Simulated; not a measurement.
C$_{6}$H$_{13}$Te, charge +1, singlet, geometry from GFN2-xTB (a state made from the parent by changing its charge) (all electrons, no relativity); R2SCAN/STO-3G.

The input:
Input:
```yaml
crystal:
  periodic: [false, false, false]
  atoms:
    - {symbol: C, position_ang: [1.65639927, -0.53950769, -1.06783427]}
    - {symbol: C, position_ang: [2.01394217, -0.05564950, 0.26002479]}
    - {symbol: C, position_ang: [2.10320136, -0.95431061, 1.44412771]}
    - {symbol: Te, position_ang: [0.00312691, 0.71160316, -0.37816026]}
    - {symbol: C, position_ang: [-1.28741786, -0.94130866, 0.39620253]}
    - {symbol: C, position_ang: [-2.38415573, -1.20052357, -0.62075328]}
    - {symbol: C, position_ang: [-1.82321391, -0.55754762, 1.76256507]}
    - {symbol: H, position_ang: [2.15713763, -0.11494546, -1.92805634]}
    - {symbol: H, position_ang: [1.38223245, -1.58180518, -1.17568321]}
    - {symbol: H, position_ang: [2.67604522, 0.80429317, 0.29694005]}
    - {symbol: H, position_ang: [1.42988114, -1.80531822, 1.38046159]}
    - {symbol: H, position_ang: [1.92974543, -0.41480070, 2.37335472]}
    - {symbol: H, position_ang: [3.12339219, -1.34075194, 1.48592398]}
    - {symbol: H, position_ang: [-0.61999619, -1.80549726, 0.46508670]}
    - {symbol: H, position_ang: [-2.98865258, -2.04043820, -0.28176385]}
    - {symbol: H, position_ang: [-1.97539430, -1.45265812, -1.59918386]}
    - {symbol: H, position_ang: [-3.04175095, -0.33888692, -0.72362284]}
    - {symbol: H, position_ang: [-1.02017358, -0.36512794, 2.47316404]}
    - {symbol: H, position_ang: [-2.42666138, -1.37731673, 2.14916644]}
    - {symbol: H, position_ang: [-2.46093639, 0.32297557, 1.70255057]}
basis:
  gaussian:
    orbitals: STO-3G
hamiltonian:
  xc: r2scan
total_charge: 1
accuracy: high
```

The log (banner, timings and long lists left out):

```
Functional definition: r2SCAN
1423 factors; integrals over basis functions are off by at most 4.4e-9 eV
mean field evaluation 1: about -184567.6089 eV, gradient 1.3e1 eV
mean field evaluation 2: about -184567.4469 eV, gradient 1.5e1 eV
mean field evaluation 4: about -184568.3122 eV, gradient 1.1e0 eV
mean field evaluation 8: about -184568.0735 eV, gradient 2.6e-2 eV
mean field evaluation 16: about -184568.0735 eV, gradient 8.4e-7 eV
mean field -184568.07348669 eV, -6782.7515959025 hartree, gradient 3.9e-8 eV, S^2 0.000000; 0 other end points of the search recorded, 0 dependent functions left out
reference -184568.07348738 eV, -6782.7515959276 hartree; 50, 50 occupied and 20, 20 virtual orbitals, 1423 factors
Total energy: -184568.07348738 eV, -6782.7515959276 hartree
```
